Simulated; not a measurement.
Compare A (`CSC(F)[SiH3]`) with its isomer B (`C[SiH2]C(F)S`).

Gas-phase electronic energies from the program, PBE0-D4/def2-TZVP geometries. CBS: MP2 limit from def2 TZ/QZ plus the TZ coupled-cluster correction, frozen cores. Functionals use def2-TZVPP. B3LYP here is the variant with VWN-RPA as its local correlation; programs differ in this. One conformer a species, not always the lowest.

(1) Which isomer does CCSD(T)/CBS put lower? Give the gap. (An estimate is asked.)

(2) Give E(B) − E(A) in kcal/mol with r2SCAN-D4, B3LYP-D4, CCSD(T)/def2-TZVPP, CCSD/def2-TZVPP, PBE-D4, PBE0-D4, B3LYP. (Best estimate.)

Largest T1 diagnostic: 0.012.

Answers

(1) Computed: B, by 11.4 kcal/mol.

(2) The calculation gave: r2SCAN-D4 -11.6, B3LYP-D4 -11.1, CCSD(T)/def2-TZVPP -11.7, CCSD/def2-TZVPP -11.8, PBE-D4 -10.9, PBE0-D4 -11.4, B3LYP -10.7. None reverses the order clearly.

In def2-TZVPP, CCSD(T) changes the Hartree–Fock value by −1.3 kcal/mol (the triples alone add +0.1 kcal/mol) and MP2 changes it by −1.2 kcal/mol.

Wall-clock times of runs on species here (12 atoms): PBE-D4/def2-TZVPP single point (2 runs), 1.7 to 3 s each; PBE0-D4/def2-TZVP vibrational analysis, 3.7 min. They ran on 4 threads of Arm Neoverse V1 or Intel Xeon Platinum 8559C (where recorded). Some hosts were shared, and the program was a development build.
